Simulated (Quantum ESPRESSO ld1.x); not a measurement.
Values are calculated unless marked as measured or tabulated.
One sound ld1.x (Quantum ESPRESSO 7.5) input for neutral lawrencium gives E = -37531.196 hartree in 33 iterations:

```
 &input
    zed=103.0,
    iswitch=1,
    rel=1,
    lsd=1,
    dft='SLA-VWN',
    config='[Rn] 5f14 7s2 7p1',
    prefix='ld1',
    max_out_wfc=37,
    file_charge='ld1.rho',
 /
```

Changed or added lines, one case at a time, and what came of them:

- dft='HF': refused. The program stops in ld1_setup with "HF not implemented yet": ld1.x has no Hartree-Fock; KLI and OEP are its exact-exchange options.
- atom='Jo' (without zed): crashed. The symbol names no element; the program warns, takes a nuclear charge of zero and dies without a result.
- iswitch=7: refused. The program stops in ld1_readin with "wrong iswitch": iswitch takes 1 to 4.
- tr2=1e-3: inaccurate. The cycle stops early, after 9 iterations, and the energy is off by -0.808 hartree against the sound run.
- beta=0.005: not converged. So little new potential is mixed in that the limit of 200 iterations comes first; the energy is off by +0.5611 hartree.
- atom='Lr': harmless. atom and zed name the same element, and the result equals that of the sound run.
- rmax=1000.0: harmless. The energy moves by less than 1e-5 hartree against the default mesh (-37531.196 hartree).
